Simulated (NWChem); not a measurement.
System: CH₇AlO; SMILES of its parts CO.[AlH3]

The following NWChem deck was run.

```
start job
memory heap 200 mb stack 900 mb global 1100 mb
geometry units angstroms noautosym nocenter noautoz
  Al    -0.073851    -1.288287    -0.059769
  H     -0.710652    -1.130270    -1.526784
  H      1.377506    -1.962430     0.028895
  H     -1.099416    -1.430950     1.158616
  C     -0.338858     1.717751     0.013350
  O      0.563011     0.607503     0.235076
  H      0.129873     2.640154     0.365208
  H     -1.226337     1.502569     0.608175
  H     -0.608026     1.791461    -1.044065
  H      1.406463     0.756785    -0.223613
end
basis spherical
  Al library pcsseg-1
  H library pcsseg-1
  C library pcsseg-1
  O library pcsseg-1
end
dft
  xc kt2
  iterations 150
end
property
  shielding
end
task dft property
```

Parts of the log:

```
             Northwest Computational Chemistry Package (NWChem) 7.3.0
             --------------------------------------------------------

                             Geometry "geometry" -> ""
                             -------------------------

 Output coordinates in angstroms (scale by  1.889725989 to convert to a.u.)

  No.       Tag          Charge          X              Y              Z
 ---- ---------------- ---------- -------------- -------------- --------------
    1 Al                  13.0000    -0.07385100    -1.28828700    -0.05976900
    2 H                    1.0000    -0.71065200    -1.13027000    -1.52678400
    3 H                    1.0000     1.37750600    -1.96243000     0.02889500
    4 H                    1.0000    -1.09941600    -1.43095000     1.15861600
    5 C                    6.0000    -0.33885800     1.71775100     0.01335000
    6 O                    8.0000     0.56301100     0.60750300     0.23507600
    7 H                    1.0000     0.12987300     2.64015400     0.36520800
    8 H                    1.0000    -1.22633700     1.50256900     0.60817500
    9 H                    1.0000    -0.60802600     1.79146100    -1.04406500
   10 H                    1.0000     1.40646300     0.75678500    -0.22361300

 Effective nuclear repulsion energy (a.u.)     112.0257760501

                              NWChem Property Module
                              ----------------------

  itol2e modified to match energy
  convergence criterion.

                                 NWChem DFT Module
                                 -----------------

 Summary of "ao basis" -> "ao basis" (spherical)
 ------------------------------------------------------------------------------
       Tag                 Description            Shells   Functions and Types
 ---------------- ------------------------------  ------  ---------------------
 Al                         pcsseg-1                10       24   4s5p1d
 H                          pcsseg-1                 3        5   2s1p
 C                          pcsseg-1                 7       17   3s3p1d
 O                          pcsseg-1                 7       17   3s3p1d

  itol2e modified to match energy
  convergence criterion.

[...]

          -----------------------------------------
          Chemical Shielding Tensors (GIAO, in ppm)
          -----------------------------------------

                                NWChem CPHF Module
                                ------------------

  scftype          =     RHF
  nclosed          =       17
  nopen            =        0
  variables        =     1292
  # of vectors     =        3
  tolerance        = 0.10D-03
  level shift      = 0.00D+00
  max iterations   =       50
  max subspace     =       30

 SCF residual:    6.2600986931791978E-005

Iterative solution of linear equations
  No. of variables     1292
  No. of equations        3
  Maximum subspace       30
        Iterations       50
       Convergence  1.0D-04

   iter   nsub   residual    time
   ----  ------  --------  ---------
     1      3    1.87D-05      25.9

      Atom:    1  Al
        Diamagnetic
    794.7350      2.6275      0.3234
      2.6275    803.8416      1.3080
      0.3234      1.3080    793.9110

        Paramagnetic
   -422.5856     13.0685     -3.0969
     13.0685   -362.9991      7.9920
     -3.0969      7.9920   -420.5001

        Total Shielding Tensor
    372.1495     15.6960     -2.7734
     15.6960    440.8425      9.3000
     -2.7734      9.3000    373.4110

           isotropic =     395.4677
          anisotropy =      74.7004

          Principal Components and Axis System
                 1           2           3
              445.2680    375.5728    365.5622

      1         0.2041     -0.5711      0.7951
      2         0.9718      0.0204     -0.2349
      3         0.1179      0.8206      0.5592

      Atom:    2  H
        Diamagnetic
     26.1159      0.7431      4.2534
      0.7431     26.5901      0.8229
      4.2534      0.8229     33.1519

        Paramagnetic
     -1.3055      0.0813     -2.2016
      0.0813     -0.1979      0.0491
     -2.2016      0.0491     -4.2924

        Total Shielding Tensor
     24.8104      0.8244      2.0518
      0.8244     26.3922      0.8720
      2.0518      0.8720     28.8595

           isotropic =      26.6874
          anisotropy =       5.0641

          Principal Components and Axis System
                 1           2           3
               30.0635     26.1244     23.8743

      1         0.3874      0.0560      0.9202
      2         0.2945      0.9383     -0.1811
      3         0.8736     -0.3412     -0.3471

      Atom:    3  H
        Diamagnetic
     32.5871     -4.1331      0.4165
     -4.1331     29.7563     -0.0122
      0.4165     -0.0122     24.7410

        Paramagnetic
     -4.6009      1.7853     -0.0501
      1.7853     -1.3982      0.1021
     -0.0501      0.1021     -0.8181

        Total Shielding Tensor
     27.9862     -2.3478      0.3664
     -2.3478     28.3581      0.0899
      0.3664      0.0899     23.9229

           isotropic =      26.7557
          anisotropy =       5.6649

          Principal Components and Axis System
                 1           2           3
               30.5324     25.8727     23.8621

      1        -0.6798      0.7198     -0.1406
      2         0.7329      0.6739     -0.0931
      3        -0.0277      0.1664      0.9857

      Atom:    4  H
        Diamagnetic
     29.0494      1.9591     -5.0971
      1.9591     27.1081     -1.4418
     -5.0971     -1.4418     30.0514

        Paramagnetic
     -2.8820     -0.3418      2.4437
     -0.3418     -0.5267      0.4441
      2.4437      0.4441     -2.5966

[...]
```

Level: KT2/pcSseg-1, GIAO. Structure relaxed at the B3LYP/6-31G* (spherical d) level. The printed shielding anisotropy is the first printed principal value minus the mean of the other two.
